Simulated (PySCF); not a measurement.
Peak assignment

Cartesian coordinates in Å; atom numbers follow the order of the lines, from 1:
```xyz
27

Ta    0.0313   -0.0369   -0.1959
C    -1.0745    0.9208    1.8357
C     0.2949    1.2745    1.8889
C     1.0516    0.0820    2.0208
C     0.1427   -1.0098    2.0488
C    -1.1697   -0.4870    1.9354
H    -1.9065    1.6110    1.7041
H     0.6997    2.2828    1.8179
H     2.1366    0.0139    2.0807
H     0.4078   -2.0628    2.1293
H    -2.0890   -1.0694    1.8965
C     2.0950   -0.0249   -0.9574
H     2.0835   -0.1219   -2.0571
H     2.6837   -0.8690   -0.5592
H     2.6305    0.9070   -0.7106
C     0.0191    1.9214   -1.2037
H    -0.8994    2.4959   -0.9987
H     0.0735    1.7571   -2.2943
H     0.8805    2.5486   -0.9202
C    -1.9419   -0.1449   -1.1685
H    -2.5182   -1.0289   -0.8481
H    -1.8012   -0.2175   -2.2610
H    -2.5584    0.7478   -0.9716
C     0.1285   -2.1058   -0.9354
H     0.1881   -2.0955   -2.0379
H    -0.7604   -2.6954   -0.6553
H     1.0195   -2.6389   -0.5626
```

Method: GIAO KT2/pcSseg-1 (def2-TZVP on Ta) shieldings, geometry from PBE0-D3(BJ)/def2-SVP, in PySCF 2.14.0 with density-fitted response routines (one conformer, scalar relativity only through the core potential, equivalent nuclei averaged, no solvent).

Referencing at the same level of theory: 13C, 1H vs TMS.

(1) Assign these signals to the numbered atoms. 13C{1H} NMR (computed): δ 105.2, 53.3.

(2) Assign these signals to the numbered atoms. 1H NMR (400 MHz, computed): δ 6.11 (s, 5H), 1.39 (s, 12H).

Answers

(1) 
105.2 → C2/C3/C4/C5/C6, carbon bonded to 2 C, Ta, H
53.3 → C12/C16/C20/C24, carbon bonded to Ta, 3 H

(2) 
| δ (ppm) | atoms | environment | reason |
| --- | --- | --- | --- |
| 6.11 | H7/H8/H9/H10/H11 | hydrogen on a carbon bonded to 2 C, Ta | – |
| 1.39 | H13/H14/H15/H17/H18/H19/H21/H22/H23/H25/H26/H27 | hydrogen on a carbon bonded to Ta | – |

Ta is described by an effective core potential, so it has no shielding of its own here; spin–orbit effects on the atoms bonded to it, which can be large, are absent, and the values of these neighbours are rough. Shifts are as computed, not scaled to solution data. Of 1328 compounds with measured shifts, 309 miss one by over three times the rms of a fit or turn the order of signals round; such compounds aren't used in these exercises. Signals without a measured value on file couldn't be tested in this way. No couplings were computed; multiplicities are counted from neighbouring protons, with m where these are inequivalent, close in shift, in a saturated or five-membered ring or joined by F or P, and br s for small geminal =CH2 splittings.

Timing: the KT2/pcSseg-1 Ta:def2-TZVP NMR shielding run behind this (27 atoms in its input) needed 50 s on 2 threads of Intel Xeon 6975P-C, with a peak memory of 2.2 GiB. The host was shared with other jobs, which can slow a run.
